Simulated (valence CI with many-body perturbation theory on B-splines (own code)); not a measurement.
## Og LIII: E2, M1, M2 decay

Computed by valence CI with perturbative core correlation (CI+MBPT): six valence electrons over a frozen Dirac-Fock core [Kr] 4d10 4f14, a basis of 9 s, 9 p, 8 d, 6 f, 3 g, 1 h functions for each j, with the one-electron correlation potential Σ1 (screened to all orders), the two-electron term Σ2, the three-electron term Σ3, Breit, model QED; selected single and double excitations, second order for the rest, scaled by the run's own slope (own B-spline code, finite nucleus).

The last digits are not significant, and no measured levels were compared; by estimate large intervals hold to a few tenths of a per cent, small ones and those within an open d or f shell to about a per cent. The list stops below the first excitations out of the core. The start configuration was taken from a lighter ion of the sequence.

Lines 1 to 11 of 11 in falling wavelength, among levels below 413.23 eV, chosen from the decays that carry over 1 % of a level's rate. Wavelengths and rates use the calculated energies. Electric multipoles are in the length gauge with retardation, E1 and E2 with the static RPA response of the core. M1 uses the relativistic operator with retardation. Weak lines are less certain than strong ones. Lines between different terms over intervals too small for the method are left out, as are lines whose strength nearly cancels. The highest levels of a list are the least certain.

Levels are named by their leading jj configuration (3d3/2^4 stands for four electrons in 3d with j = 3/2), which in mixed levels can hold well under half, so a name can repeat and another be missing.

| λ vac (nm) | Upper | Lower | Type | A (s⁻¹) | Branch % |
| --- | --- | --- | --- | --- | --- |
| 489.2 | (5s^2 5p1/2^2 5p3/2 5d3/2) J=0 | (5s^2 5p1/2^2 5p3/2 5d3/2) J=2 | E2 | 1.49e-02 | 27.5 |
| 145.2 | (5s^2 5p1/2^2 5p3/2^2) J=0 | (5s^2 5p1/2^2 5p3/2^2) J=2 | E2 | 6.52e+00 | 100.0 |
| 21.65 | (5s^2 5p1/2^2 5p3/2 5d5/2) J=4 | (5s^2 5p1/2^2 5p3/2 5d3/2) J=3 | M1 | 1.10e+06 | 95.2 |
| 6.487 | (5s^2 5p1/2^2 5p3/2 5d3/2) J=0 | (5s^2 5p1/2^2 5p3/2^2) J=2 | M2 | 3.93e-02 | 72.5 |
| 4.962 | (5s^2 5p1/2^2 5p3/2 5d5/2) J=4 | (5s^2 5p1/2^2 5p3/2^2) J=2 | M2 | 4.71e+04 | 4.1 |
| 3.316 | (5s^2 5p1/2 5p3/2^3) J=1 | (5s^2 5p1/2^2 5p3/2^2) J=0 | M1 | 1.31e+08 | 18.9 |
| 3.285 | (5s^2 5p1/2 5p3/2^3) J=2 | (5s^2 5p1/2^2 5p3/2^2) J=0 | E2 | 6.75e+07 | 11.8 |
| 3.242 | (5s^2 5p1/2 5p3/2^3) J=1 | (5s^2 5p1/2^2 5p3/2^2) J=2 | M1 | 3.49e+08 | 50.3 |
| 3.242 | (5s^2 5p1/2 5p3/2^3) J=1 | (5s^2 5p1/2^2 5p3/2^2) J=2 | E2 | 1.82e+08 | 26.3 |
| 3.212 | (5s^2 5p1/2 5p3/2^3) J=2 | (5s^2 5p1/2^2 5p3/2^2) J=2 | E2 | 2.56e+08 | 44.8 |
| 3.212 | (5s^2 5p1/2 5p3/2^3) J=2 | (5s^2 5p1/2^2 5p3/2^2) J=2 | M1 | 2.10e+08 | 36.9 |

Time and hardware: the calculation behind this needed 8.7 min (wall time) on one thread of Intel Xeon at 2.3 GHz. The host was shared, so the time is rough.
